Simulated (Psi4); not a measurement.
dichloromethane (CH₂Cl₂), singlet, at a GFN2-xTB geometry.

Here is a job for Psi4.
```
memory 2 GB

molecule mol {
0 1
C    -0.012779    0.005755    0.780914
Cl    0.025913    1.460084   -0.229918
Cl   -0.018729   -1.463320   -0.209102
H    -0.925685    0.023919    1.374053
H     0.880226   -0.003446    1.403808
}

set {
  basis cc-pvqz
  reference rhf
  freeze_core true
}

energy('mp2')
print_variables()
```

Problem. What does this run give for the number of basis functions, MP2 correlation energy?

Solution. 
```json
{
 "number_of_basis_functions": "233",
 "MP2 correlation energy": "-0.6026 Eh"
}
```
